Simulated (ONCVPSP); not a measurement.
praseodymium: ONCV pseudisation with PBEsol, scalar-relativistic reference atom.

Pr (Z = 59), optimised norm-conserving Vanderbilt (ONCV), made with ONCVPSP 4.0.1 (PBEsol, scalar-relativistic). Core [Xe], reference 4f3 6s2. Waves: 6s: rc 3.60 bohr, ncon 4, nbas 8, qcut 2.1 1/bohr, 2 projectors, debl 2.9 Ha; p scattering state at 0.06 Ha: rc 3.20 bohr, ncon 4, nbas 8, qcut 3.1 1/bohr, 2 projectors, debl 1.5 Ha; d scattering state at 0.05 Ha: rc 3.40 bohr, ncon 3, nbas 7, qcut 2.8 1/bohr, 1 projector; 4f: rc 1.85 bohr, ncon 5, nbas 10, qcut 8.4 1/bohr, 1 projector. Local part: polynomial inside 1.75 bohr (lpopt 5, dvloc0 0 Ha). Core correction: Teter function, fcfact 4.5, rcfact 1.2.

All-electron outer shells of the reference configuration (PBEsol, scalar-relativistic, ld1.x):

```csv
shell,level (eV),outermost node (bohr),outermost maximum (bohr)
6s,-3.48,1.81,3.85
4f,-1.28,–,0.69
```

(1) Does the generator finish with these settings?

Results:

(1) No. ONCVPSP 4.0.1 stopped with "ERROR pspot: first pseudo wave function has node, program will stop": the optimised pseudo-wave of the first projector has a node, so the radial equation cannot be inverted for a potential. It happened in the s channel.

The ONCVPSP run behind this lasted 0.55 s of wall time on one thread (processor not recorded).
